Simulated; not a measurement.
Reactions of C₂H₉BGe (`C[B](C)[GeH3]`).

Computed with an electronic-structure code on PBE0-D4/def2-TZVP structures; ΔE is electronic, products minus reactants. CCSD(T)/CBS is the MP2 limit (def2-TZVPP, def2-QZVPP) plus CCSD(T) − MP2 in def2-TZVPP, frozen cores. This one scheme is used for every species. Double bonds are as drawn, so ΔE can hold a change between cis and trans. Open shells (•) are unrestricted, without spin–orbit coupling. For Br, Ge outer-core shells are correlated without core-valence functions, which leaves a few kJ/mol of doubt a bond. Scalar relativity is left out up to krypton. One conformer a species, not always the lowest.

(1) Order these by ΔE at CCSD(T)/CBS, lowest first. (An estimate is asked.)
A. `C[B](C)[GeH3]` + `[NH2][GeH]([F])[Cl]` → `[F][GeH]([Cl])[GeH3]` + `CB(C)N`
B. `C[B](C)[GeH3]` + H₂ → GeH₄ + `CBC`
C. `C[B](C)[GeH3]` + HBr → `[GeH3][Br]` + `CBC`
D. `C[B](C)[GeH3]` + `B/C=C/[SiH3]` → `CB/C=C/[SiH3]` + `C[BH][GeH3]`
E. `C[B](C)[GeH3]` + `[AlH2][CH2][AlH2]` → `[AlH2][CH]([AlH2])[GeH3]` + `CBC`
F. `C[B](C)[GeH3]` + `COC(=O)O` → dimethyl carbonate + `C[BH][GeH3]`
G. `C[B](C)[GeH3]` → `C[B][GeH3]`• + `[CH3]`•
H. `C[B](C)[GeH3]` + `CC#CC=S` → `CB(C)C=S` + `CC#[C][GeH3]`

Largest T1 diagnostic: 0.016, for `CC#CC=S`.

Answers

(1) A (-144.5 kJ/mol), C (-81.3 kJ/mol), H (-48.4 kJ/mol), B (-22.9 kJ/mol), E (-12.2 kJ/mol), D (+4.2 kJ/mol), F (+96.0 kJ/mol), G (+442.9 kJ/mol).

Wall times of runs on species here (2 to 14 atoms): PBE0-D4/def2-TZVPP single point (21 runs), 0.05 to 7 s each; PBE0-D4/def2-TZVP vibrational analysis (18 runs), 0.15 s to 4.4 min each. They ran on 2 to 4 threads of various AMD EPYC and Arm Neoverse processors (where recorded). Some hosts were shared, so the times are rough. The program was a development build.
